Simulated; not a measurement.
A nudged elastic band was laid between two geometries of CH4N2Si (8 atoms, charge 0, multiplicity 1).

These are results of RKS PBE-D4/def2-SVP, not measurements.

| Item | Value |
| --- | --- |
| movable images | 9 |
| climbing image | yes |
| spring | 5.0 eV/Å² |
| optimiser | quadratic models (default) |
| start path | through a guess of the saddle point |
| force threshold | 0.05 eV/Å |
| iteration limit | 60 |
| end points | relaxed |

First end point:

```xyz
8
Properties=species:S:1:pos:R:3
C 0.214 -0.690 -0.912
N 1.299 -0.637 -0.174
Si 0.355 0.472 0.874
N -0.808 0.144 -0.462
H 0.090 -1.318 -1.825
H -0.072 -0.059 2.211
H 0.794 1.902 1.003
H -1.781 0.129 -0.771
```

Last end point:

```xyz
8
Properties=species:S:1:pos:R:3
C -0.428 -0.641 -1.242
N 0.789 -0.723 -0.584
Si 0.268 0.362 0.713
N -1.107 0.217 -0.391
H 1.565 -1.281 -0.930
H 0.127 -0.207 2.102
H 0.945 1.704 0.832
H -2.066 0.511 -0.557
```

Which bonds break or form, and what moves?

Bonds broken: C1–H5. Bonds formed: N2–H5.

Give the energies along the band, and the barrier.

The run converged. The highest image is number 5 of 0 to 10, 2.81 eV above the first end and 1.94 eV above the last; the last end lies 0.88 eV above the first. Neighbouring images differ by up to 1.2 eV, so the band resolves the path poorly. A vibrational analysis at the climbing image gives one clearly imaginary mode, 1613i cm⁻¹: a first-order saddle point. The orbitals stay closed-shell, which can raise the energy where a bond breaks towards radicals; this wasn't checked here.

```tsv
image	path coordinate (Å)	energy (eV)	C1–H5 (Å)	N2–H5 (Å)
0	0.00	0.00	1.12	2.16
1	0.41	0.00	1.11	2.16
2	0.83	0.07	1.11	2.14
3	1.24	0.48	1.10	2.00
4	1.66	1.71	1.12	1.69
5	2.07	2.81	1.28	1.30
6	2.36	2.25	1.52	1.09
7	2.65	1.52	1.78	1.03
8	2.94	1.09	1.97	1.02
9	3.23	0.91	2.09	1.02
10	3.52	0.88	2.12	1.02
```

What is the geometry of the highest image?


```xyz
8
Properties=species:S:1:pos:R:3
C -0.192 -0.755 -1.060
N 0.938 -0.999 -0.280
Si 0.293 0.277 0.852
N -1.042 0.035 -0.328
H 0.987 -0.733 -1.548
H 0.062 0.069 2.330
H 0.955 1.611 0.664
H -1.910 0.439 -0.687
```

Run time: 3.1 min on 1 thread of Intel(R) Xeon(R) 6975P-C (Granite Rapids) (shared host), peak memory 0.16 GiB.
